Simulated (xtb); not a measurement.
The aim was a calculation of C2H8N (SMILES CC[NH3+]), charge +1, singlet, at a GFN2-xTB geometry, atoms displaced at random by about 0.06 Å a coordinate with GFN2-xTB in xtb 6.7.1.

Input for xtb:
```
$ xtb mol.xyz --gfn 2 --chrg 1 --uhf 0 --hess --json

# file mol.xyz
11

C      1.19828166    -0.42259095    -0.01128518
C      0.05497139     0.50850285     0.02196663
N     -1.19178450    -0.16512273    -0.10090603
H      2.14105809     0.04542439     0.07328952
H      1.39547108    -1.12802853     0.82419963
H      1.21477647    -0.98149051    -0.90052859
H      0.20502714     1.22891699    -0.93827998
H      0.16473780     1.35676513     0.96133701
H     -1.13302210    -0.78509914     0.85733620
H     -1.18516407    -0.83214380    -0.89796478
H     -2.06254396     0.57705984    -0.00269521
```

What the program printed (banner, timings and long lists left out):

```
   ID    Z sym.   atoms
    1    6 C      1, 2
    2    7 N      3
    3    1 H      4-11

           -------------------------------------------------
          |                Calculation Setup                |
           -------------------------------------------------

           -------------------------------------------------
          |                 G F N 2 - x T B                 |
           -------------------------------------------------

          ...................................................
          :                      SETUP                      :
          :.................................................:
          :  # basis functions                  20          :
          :  # atomic orbitals                  20          :
          :  # shells                           14          :
          :  # electrons                        20          :
          :  max. iterations                   250          :
          :  Hamiltonian                  GFN2-xTB          :
          :  restarted?                      false          :
          :  GBSA solvation                  false          :
          :  PC potential                    false          :
          :  electronic temp.          300.0000000     K    :
          :  accuracy                    1.0000000          :
          :  -> integral cutoff          0.2500000E+02      :
          :  -> integral neglect         0.1000000E-07      :
          :  -> SCF convergence          0.1000000E-05 Eh   :
          :  -> wf. convergence          0.1000000E-03 e    :
          :  Broyden damping             0.4000000          :
          :  net charge                          1          :
          :  unpaired electrons                  0          :
          ...................................................

 iter      E             dE          RMSdq      gap      omega  full diag
   1    -10.8372385 -0.108372E+02  0.365E+00   10.03       0.0  T
   2    -10.9136463 -0.764078E-01  0.203E+00    8.26       1.0  T
   3    -10.9148478 -0.120153E-02  0.123E+00    7.80       1.0  T
   4    -10.9152962 -0.448377E-03  0.188E-01    7.22       1.0  T
   5    -10.9153248 -0.286179E-04  0.924E-02    7.25       1.0  T
   6    -10.9153303 -0.550712E-05  0.131E-02    7.30       2.3  T
   7    -10.9153306 -0.237322E-06  0.507E-03    7.30       5.9  T
   8    -10.9153306 -0.274000E-07  0.773E-04    7.30      39.0  T
   9    -10.9153306 -0.110409E-08  0.328E-04    7.30      92.0  T

[...]
         :: total energy             -10.785231452497 Eh    ::
[...]
   ------------------------------------------------------------------------
   ------------------------------------------------------------------------

   temp. (K)  partition function   enthalpy   heat capacity  entropy
                                   cal/mol     cal/K/mol   cal/K/mol   J/K/mol
 298.15  VIB   1.33                  481.028      5.740      2.178
         ROT  0.195E+05              888.752      2.981     22.610
         INT  0.259E+05             1369.781      8.721     24.788
         TR   0.303E+27             1481.254      4.968     37.392
         TOT                        2851.0345    13.6895    62.1803   260.1623

       T/K    H(0)-H(T)+PV         H(T)/Eh          T*S/Eh         G(T)/Eh
   ------------------------------------------------------------------------
    298.15    0.454341E-02    0.100174E+00    0.295439E-01    0.706302E-01
   ------------------------------------------------------------------------

         :::::::::::::::::::::::::::::::::::::::::::::::::::::
         ::                  THERMODYNAMIC                  ::
         :::::::::::::::::::::::::::::::::::::::::::::::::::::
         :: total free energy         -10.714601224128 Eh   ::
         ::.................................................::
         :: total energy              -10.785231452987 Eh   ::
         :: zero point energy           0.095630679118 Eh   ::
         :: G(RRHO) w/o ZPVE           -0.025000450259 Eh   ::
         :: G(RRHO) contrib.            0.070630228859 Eh   ::
         :::::::::::::::::::::::::::::::::::::::::::::::::::::
imag cut-off (cm-1) :    5.00
 found            1  significant imaginary frequency
 writing imag mode distorted coords to xtbhess.xyz
 for further optimization.

           -------------------------------------------------
          | TOTAL ENERGY              -10.785231452987 Eh   |
          | TOTAL ENTHALPY            -10.685057361156 Eh   |
          | TOTAL FREE ENERGY         -10.714601224128 Eh   |
          | GRADIENT NORM               0.195562025990 Eh/α |
          | HOMO-LUMO GAP               7.297742293942 eV   |
           -------------------------------------------------
########################################################################
[WARNING] Runtime exception occurred
-1- hessian_numhess: Hessian on incompletely optimized geometry!
########################################################################

normal termination of xtb
```

**Question.** Diagnose this run.

**Answer.** --hess was run on a geometry that wasn't optimised. The run ends without an error, but with the wrong result: -10.78523 Eh against -10.83848 Eh for the correct input (33.42 kcal/mol). Signs: gap 7.30 eV in place of 9.67 eV; gradient norm 0.196 Eh/bohr in place of 0.001 Eh/bohr. Mend: use --ohess.
```diff
-$ xtb mol.xyz --gfn 2 --chrg 1 --uhf 0 --hess --json
+$ xtb mol.xyz --gfn 2 --chrg 1 --uhf 0 --ohess --json
```
